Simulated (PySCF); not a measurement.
**Heteronuclear NMR**

Numbering as in the mapped SMILES `[CH2:1]=[CH:2][O:3][Si@@:4]([OH:5])([SiH3:6])[O:7][C:8]([CH3:9])=[O:10]`; H(Xn) means a hydrogen on atom n. Ha(C1) is cis to O3; Hb(C1) is trans to O3.

PySCF calculation with shielding tensors at PBE0/pcSseg-1 (GIAO) and geometry from GFN2-xTB; fast rotation and ring inversion assumed for equivalent nuclei, gas phase, relativity neglected, one computed conformer.

Task: Where does ²⁹Si resonate?

Result: 
| atoms | environment | σ (ppm) | δ (ppm) |
| --- | --- | --- | --- |
| Si4 | silicon bonded to 3 O, Si | 382.9 | -34.7 |
| Si6 | silicon bonded to Si, 3 H | 475.7 | -111.1 |

Shieldings were converted by a linear fit to measured shifts: ²⁹Si (scatter 8.9 ppm rms, 25.8 ppm with the 6 outliers that the fit left out vs TMS, solution or neat liquid). A few per cent of atoms miss by over 2 rms, more outside the fitted compound classes.

On a 600 MHz spectrometer ²⁹Si resonates near 119.2 MHz, so 1 ppm is 119.2 Hz.

Task: Where does ¹⁷O resonate?

Result: 
```
atoms             environment  σ (ppm)  δ (ppm)
  O10         carbonyl oxygen   -101.8    359.4
   O7  oxygen bonded to C, Si     82.1    191.9
   O3  oxygen bonded to C, Si    172.6    109.5
   O5  oxygen bonded to Si, H    267.3     23.2
```

Shieldings were converted by a linear fit to measured shifts: ¹⁷O: δ = 266.70 − 0.911σ (rms 10.7 ppm, 155 shifts, 12.2 ppm with the 3 outliers that the fit left out vs liquid water, solution or neat liquid). Occasional misses reach two or three times the rms, and more in compound classes unlike the fitted ones.

On a 500 MHz spectrometer ¹⁷O resonates near 67.8 MHz, so 1 ppm is 67.8 Hz.

Cost: the PBE0/pcSseg-1 NMR shielding run behind this (20 atoms in its input) took 78 s of wall time on one thread of Arm Neoverse V1, with a peak memory of 1.1 GiB. The host was shared with other jobs, which can slow a run.
